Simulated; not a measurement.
The structure below was handed to an optimiser as a first guess. C4H12Si (intended: SMILES CC[C@@H](C)[SiH3]), bond C4-H13 stretched by 0.5 A.

```xyz
17

C     -1.8805     0.9499    -0.5209
C     -0.3529     0.8866    -0.5050
C      0.1904    -0.1476     0.5008
C     -0.1385    -1.5873     0.0893
Si     2.0562     0.0452     0.6602
H     -2.2744     1.1075     0.5056
H     -2.3092     0.0183    -0.9444
H     -2.2077     1.7984    -1.1582
H      0.0210     1.8972    -0.2285
H      0.0148     0.6577    -1.5294
H     -0.2445     0.0487     1.5049
H      0.3248    -2.3060     0.7988
H      0.4069    -1.8962    -1.3952
H     -1.2341    -1.7595     0.1154
H      2.5671    -0.9170     1.6477
H      2.3727     1.4112     1.1026
H      2.6879    -0.2071    -0.6435
```
Charge 0, spin multiplicity 1.

Level of theory: PBE0/def2-TZVP, restricted.

After 12 energy evaluations the energy has fallen by 191.2 kJ/mol and the intended bonds are there. Against the start: Newly counted as bonds: C4–H13 (1.61 → 1.09 Å). The end point (C1): minimum.

Final geometry:
```xyz
17

C     -1.8821     0.9369    -0.5453
C     -0.3616     0.8982    -0.4893
C      0.2087    -0.1639     0.4572
C     -0.1357    -1.5906     0.0317
Si     2.0737     0.0416     0.6400
H     -2.3059     1.1093     0.4483
H     -2.3007     0.0036    -0.9280
H     -2.2286     1.7416    -1.1981
H      0.0036     1.8863    -0.1868
H      0.0350     0.7274    -1.4978
H     -0.2114     0.0115     1.4580
H      0.2902    -2.3296     0.7151
H      0.2527    -1.8056    -0.9690
H     -1.2157    -1.7582     0.0070
H      2.6214    -0.9485     1.6087
H      2.4095     1.4108     1.1212
H      2.7471    -0.1706    -0.6727
```

Another start of this set ends 44.3 kJ/mol lower at this level (C[SiH2]C(C)C; C1). Bonds are judged by distance (1.2 times the sum of covalent radii, 1.32 for bridging hydrogen, 1.5 where pieces are held stiffly; atoms across a flat four-ring of two O, N, S or halogen bridges, and doubly bridged s-block atoms, are not joined).
